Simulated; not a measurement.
Correlation energies from several functionals, in hartree. Species: Fr [Rn] 7s1; Cr [Ar] 3d5 4s1. Method: non-relativistic Kohn-Sham, LDA (Slater exchange, Perdew-Wang correlation), spin-polarised, spherical densities, point nucleus; computed with a radial shooting solver on a logarithmic mesh with Libxc functionals. Every spin shell is full or empty, so the densities are truly spherical. Functionals are evaluated on that one density, not self-consistently.

| functional | Fr | Cr |
|---|---|---|
| PW92 | -9.0785 | -1.9370 |
| VWN5 | -9.1144 | -1.9468 |
| PZ | -9.0891 | -1.9269 |
| Chachiyo | -8.9818 | -1.9002 |
| PBE | -5.3673 | -0.98272 |
| LYP | -4.7048 | -1.0085 |
| P86 | -6.0360 | -1.1160 |
| PW91 | -5.7549 | -1.0730 |
| AM05 | -8.5644 | -1.7751 |
| TPSS | -5.3633 | -0.98279 |
| SCAN | -5.4011 | -0.99240 |
| r2SCAN | -5.4215 | -1.0012 |
| B95 | -6.6749 | -1.1535 |
| Tao-Mo | -5.2483 | -0.92340 |

Of two timed runs behind this, the shorter took 0.25 s of wall time and the longer 0.45 s, on one thread (processor not recorded).
